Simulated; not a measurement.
Two members of one family (Cr(III)(chelate)3), computed with an electronic-structure code in the gas phase. HOMO and LUMO are taken over both spins. Binding counts from free atoms in the multiplicity of their measured ground term, without zero-point energy. Names give formal oxidation states. The structures are stationary points that may keep the symmetry of their start. Remarks come from the PBE and PBE0 runs and from stability tests at other levels; not every state was tested.

First: fac-Cr(formylacetonate)3 (quartet, charge 0, PBE-D4/def2-SVP geometry).

Cartesian coordinates in Å:
```
Cr 0.575 0.117 -0.261
O 1.852 -1.242 -0.878
C 2.200 -2.274 -0.215
C 1.747 -2.673 1.054
C 0.791 -1.944 1.802
C 0.341 -2.447 3.154
O 0.253 -0.848 1.419
H 2.953 -2.928 -0.716
H 2.155 -3.601 1.475
H 0.552 -1.675 3.922
H 0.830 -3.395 3.440
H -0.760 -2.589 3.142
O 0.903 1.141 -1.905
C 0.277 0.983 -3.004
C -0.773 0.090 -3.272
C -1.299 -0.805 -2.308
C -2.437 -1.730 -2.672
O -0.876 -0.903 -1.105
H 0.616 1.638 -3.841
H -1.202 0.092 -4.284
H -2.112 -2.782 -2.534
H -2.786 -1.588 -3.711
H -3.280 -1.564 -1.971
O 2.052 1.075 0.608
C 1.942 2.187 1.223
C 0.775 2.939 1.433
C -0.501 2.545 0.962
C -1.712 3.405 1.238
O -0.727 1.479 0.291
H 2.895 2.597 1.635
H 0.866 3.880 1.994
H -2.173 3.709 0.276
H -1.469 4.306 1.830
H -2.471 2.802 1.778
```

```csv
level,HOMO (eV),LUMO (eV),gap (eV),binding per atom (eV)
PBE-D4/def2-SVP,-4.66,-2.89,1.76,5.00
PBE-D4/def2-TZVP,-4.65,-2.97,1.69,4.91
B97M-V/def2-TZVP,-5.34,-2.65,2.69,4.73
PBE0-D4/def2-SVP,-6.40,-1.82,4.58,4.83
PBE0-D4/def2-TZVP,-6.43,-1.87,4.55,4.75
```

Metal–donor distances: 6 × O 1.96 Å. Remarks: spin-contaminated (⟨S²⟩ up to 1.75) (doublet).

Second: Cr(3-Clacac)3 (quartet, charge 0, PBE-D4/def2-SVP geometry).

```xyz
43

Cr    0.025    0.008    0.009
O     0.175    0.382   -1.901
C     0.362   -0.438   -2.866
C     0.426    0.162   -4.246
C     0.507   -1.840   -2.684
Cl    0.738   -2.830   -4.124
C     0.494   -2.500   -1.426
C     0.667   -3.996   -1.347
O     0.341   -1.890   -0.310
H    -0.363   -0.266   -4.898
H     1.394   -0.076   -4.733
H     0.302    1.256   -4.169
H     0.632   -4.307   -0.288
H    -0.131   -4.511   -1.920
H     1.629   -4.305   -1.804
O    -0.281    1.906    0.349
C    -1.386    2.551    0.354
C    -1.291    4.031    0.626
C    -2.649    1.943    0.121
Cl   -4.075    2.977    0.177
C    -2.847    0.562   -0.149
C    -4.236    0.018   -0.367
O    -1.891   -0.285   -0.224
H    -1.884    4.304    1.523
H    -1.717    4.611   -0.217
H    -0.232    4.302    0.776
H    -4.172   -1.067   -0.561
H    -4.873    0.208    0.521
H    -4.729    0.529   -1.219
O     1.946    0.286    0.216
C     2.655    0.216    1.279
C     4.126    0.502    1.116
C     2.123   -0.108    2.556
Cl    3.245   -0.177    3.913
C     0.754   -0.379    2.818
C     0.298   -0.722    4.214
O    -0.156   -0.351    1.918
H     4.733   -0.369    1.437
H     4.434    1.351    1.760
H     4.332    0.738    0.057
H    -0.793   -0.894    4.204
H     0.821   -1.626    4.584
H     0.547    0.095    4.921
```

Problem. Estimate the same table for the second.

Solution. 
```json
{"level": "PBE-D4/def2-SVP", "HOMO (eV)": "-4.69", "LUMO (eV)": "-3.05", "gap (eV)": "1.64", "binding per atom (eV)": "4.84"}
{"level": "PBE-D4/def2-TZVP", "HOMO (eV)": "-4.74", "LUMO (eV)": "-3.14", "gap (eV)": "1.60", "binding per atom (eV)": "4.76"}
{"level": "B97M-V/def2-TZVP", "HOMO (eV)": "-5.33", "LUMO (eV)": "-2.82", "gap (eV)": "2.50", "binding per atom (eV)": "4.58"}
{"level": "PBE0-D4/def2-SVP", "HOMO (eV)": "-6.25", "LUMO (eV)": "-2.02", "gap (eV)": "4.23", "binding per atom (eV)": "4.69"}
{"level": "PBE0-D4/def2-TZVP", "HOMO (eV)": "-6.30", "LUMO (eV)": "-2.07", "gap (eV)": "4.24", "binding per atom (eV)": "4.61"}
```

Metal–donor distances: 6 × O 1.95 Å. Remarks: spin-contaminated (⟨S²⟩ up to 1.75) (doublet).

Wall times with 34 to 43 atoms in the input: PBE-D4/def2-SVP single point (2 runs), 4.3 to 20 s each; PBE0-D4/def2-TZVP single point (2 runs), 6 to 20 s each; PBE-D4/def2-TZVP single point (3 runs), 8 to 21 s each; PBE0-D4/def2-SVP single point (2 runs), 5 to 30 s each; B97M-V/def2-TZVP single point (2 runs), 16 to 32 s each; PBE-D4/def2-SVP relaxation (2 runs), 20 to 35 s each. They ran on one NVIDIA H100 GPU, with 2 threads of AMD EPYC 7R13. Launch command of the longest: `dft run in.yaml --threads 2 --pin off --events-out ev --progress --plain --max-ram 32768MiB --backend cuda --devices 0, --max-vram 18GiB`. This isn't a like-for-like benchmark. The hosts and some GPUs were shared with other jobs. The program was a development build.
